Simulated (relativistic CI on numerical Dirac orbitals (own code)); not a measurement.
Th⁴⁴⁺: sensitivity of the levels to the model

Base calculation: Dirac-Coulomb-Breit CI, orbitals from a KLI potential per configuration, model QED (radiative potential, 1s self-energy scaled to tabulated hydrogen-like ionisation energies), unscaled Slater integrals.

Configurations in the expansion (outside the closed core [Ar] 3d10): 4s²4p⁶4d¹⁰, 4s²4p⁶4d⁹4f, 4s²4p⁵4d¹⁰4f, 4s4p⁶4d¹⁰4f, 4s²4p⁶4d⁹5s, 4s²4p⁶4d⁹5p, 4s²4p⁶4d⁹5d, 4s²4p⁵4d¹⁰5s, 4p⁶4d¹⁰4f², 4p⁶4d⁹4f³, 4p⁵4d¹⁰4f³, 4p⁶4d⁹4f²5s, 4p⁶4d⁹4f²5p, 4p⁶4d⁹4f²5d. Double excitations out of closed p, d and f shells are left out; levels of such configurations are missing from the list, as are those of other unlisted configurations, and high levels can miss mixing partners. These lack a partner that the ground configuration has and come out too high: 4s²4p⁵4d¹⁰5s.

Variants: (1) only the first 3 configurations. Shifts of the energy above 4s²4p⁶4d¹⁰ ¹S0, in eV, for the lowest level and the first level of each name with at least 55 % of one term (blank where a level changes its place among those of its configuration and J or its character, or is not in the variant):

```tsv
Level	Base	Δ(1)
4s²4p⁶4d¹⁰ ¹S0	0.000	0.000
4s²4p⁶4d⁹4f ³P°0	268.628	-0.062
4s²4p⁶4d⁹4f ³P°1	272.809	-0.063
4s²4p⁶4d⁹4f ³H°5	278.108	-0.065
4s²4p⁶4d⁹4f ³F°3	282.796	0.000
4s²4p⁶4d⁹4f ³H°6	289.036	-0.065
4s²4p⁶4d⁹4f ³F°4	295.794	+0.011
4s²4p⁶4d⁹4f ³G°5	298.167	-0.065
4s²4p⁶4d⁹4f ³D°1	306.079	-0.062
4s²4p⁶4d⁹4f ³H°4	324.858	-0.065
4s²4p⁶4d⁹4f ³G°3	334.568	-0.059
4s²4p⁶4d⁹4f ¹P°1	376.203	-0.006
4s²4p⁵4d¹⁰4f ³D1	574.794	-0.060
4s²4p⁵4d¹⁰4f ³D2	581.022	-0.061
```

At this charge energies of transitions that change n are usually good to better than 1 %, and those within a shell (Δn = 0) to a few per cent.

Ionisation energy from the two ground configurations alone: base 2389.57 eV. The NIST ASD value (theoretical) is 2390 eV.

LS names give the leading component of a level, which can be under half, so a name can repeat, a term be missing and a line seem to break the LS rules.

Of two timed runs behind this, the shorter took 0.17 s of wall time and the longer 1.9 s, on one thread of Arm Neoverse V1. The hosts were shared with other jobs.
